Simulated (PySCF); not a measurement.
**Nuclear repulsion and electron count by hand**

System: CH2Cl (SMILES [CH2]Cl), doublet, geometry from GFN2-xTB. Level: MP2/aug-cc-pVDZ run with PySCF. Sums are taken with unrounded values, so a last digit can differ.

Coordinates (Å):

```
atom         x         y         z
----  --------  --------  --------
C1     0.00128  -0.21317  -1.07805
Cl2   -0.00067   0.11193   0.56607
H3     0.94273  -0.30819  -1.57708
H4    -0.93898  -0.31566  -1.57784
```

**Question.** Work out the nuclear repulsion energy and the numbers of alpha and beta electrons.

**Answer.** In atomic units each pair adds Z_i Z_j / r_ij, with r in bohr (1 bohr = 0.529177 Å).
| pair | r (Å) | r (bohr) | Z_i Z_j | term (Eh) |
|---|---|---|---|---|
| C1-Cl2 | 1.6760 | 3.1671 | 102 | 32.2062 |
| C1-H3 | 1.0698 | 2.0216 | 6 | 2.9680 |
| C1-H4 | 1.0698 | 2.0215 | 6 | 2.9680 |
| Cl2-H3 | 2.3790 | 4.4956 | 17 | 3.7814 |
| Cl2-H4 | 2.3790 | 4.4956 | 17 | 3.7814 |
| H3-H4 | 1.8817 | 3.5559 | 1 | 0.2812 |
The sum is 45.9864 Eh; PySCF gives 45.9864 Eh. The atomic numbers add up to 25, so at charge +0 there are 25 electrons; multiplicity 2 means 1 unpaired, so 13 alpha and 12 beta.
